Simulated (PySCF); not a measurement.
Al2(mu-Br)2(OH)4 (Al2Br2H4O4), SMILES [Al]([Br])([OH])[OH].[Br][Al]([OH])[OH] (of the two monomers; the molecule is their bridged dimer), neutral, multiplicity 1. Atoms are numbered in the order given.

```xyz
12

Al    -0.0015     0.0001     1.6396
Al    -0.0015     0.0001    -1.6396
Br     0.0657     1.7696     0.0000
O      1.4962    -0.2140     2.4212
H      1.8191     0.3315     3.1413
O     -1.5027     0.2141     2.4143
H     -1.8299    -0.3334     3.1310
Br    -0.0610    -1.7696     0.0000
O      1.4962    -0.2140    -2.4212
H      1.8191     0.3315    -3.1413
O     -1.5027     0.2141    -2.4143
H     -1.8299    -0.3334    -3.1310
```

Geometry optimised at ωB97X-D3(BJ)/def2-SVP. The isomer is the one that the SMILES or the coordinates give; other isomers of the formula were not compared. Other conformers were not sampled.

These are r2SCAN/def2-SVP (PySCF) values and carry that method's errors.

Symmetry labels are those of the subgroup Cs that the program uses (full group Cs).

Computed valence orbital energies around the gap with their symmetry:
| orbital | symmetry | energy (eV) |
|---|---|---|
| HOMO−7 | A" | -8.47 |
| HOMO−6 | A' | -8.19 |
| HOMO−5 | A' | -7.90 |
| HOMO−4 | A" | -7.72 |
| HOMO−3 | A" | -7.53 |
| HOMO−2 | A' | -7.37 |
| HOMO−1 | A" | -7.27 |
| HOMO | A' | -7.20 |
| LUMO | A' | -0.38 |
| LUMO+1 | A" | -0.04 |
| LUMO+2 | A' | 0.95 |
| LUMO+3 | A" | 1.28 |
